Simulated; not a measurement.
The technetium ion Tc3+, configuration [Kr] 4d3.75 5d0.25 (fractional occupations, a model configuration).

All-electron calculation, scalar-relativistic Kohn-Sham, exchange-only LDA, spin-unpolarised, spherical densities, finite nucleus; Fermi nuclear charge, rms radius 4.4112 fm. Program: a radial shooting solver on a logarithmic mesh with Libxc functionals.

Energy parts (eV):
part                   energy
total             -116334.301
kinetic            120167.502
electron-nucleus  -279372.941
Hartree             46107.724
exchange            -3236.586

Orbitals (lengths in bohr, moments of r in powers of bohr; <r^-3> diverges for s and p1/2):
1s: occ. 2; eigenvalue (eV) -20869.98; <r^4> 6.543e-06
2s: occ. 2; eigenvalue (eV) -3004.930; <r^4> 0.001202
2p: occ. 6; eigenvalue (eV) -2694.607; <r^-3> 2765; <r^4> 0.0008596
3s: occ. 2; eigenvalue (eV) -548.5060; <r^4> 0.06085
3p: occ. 6; eigenvalue (eV) -446.6492; <r^-3> 467.8; <r^4> 0.06656
3d: occ. 10; eigenvalue (eV) -281.2620; <r^-3> 62.66; <r^4> 0.07041
4s: occ. 2; eigenvalue (eV) -103.9820; <r^4> 2.335
4p: occ. 6; eigenvalue (eV) -75.7038; <r^-3> 72.97; <r^4> 3.623
4d: occ. 3.75; eigenvalue (eV) -35.4588; <r^-3> 5.955; <r^4> 12.74
5d: occ. 0.25; eigenvalue (eV) -13.1864; <r^-3> 0.9138; <r^4> 595.8

The highest occupied level is 5d at -13.186 eV. The density falls to 0.001 e/bohr^3 at r = 3.46 bohr. The electron density at the nucleus is 1.018e+05 e/bohr^3 (large components only).

The run behind this took 0.12 s of wall time on one thread (processor not recorded).
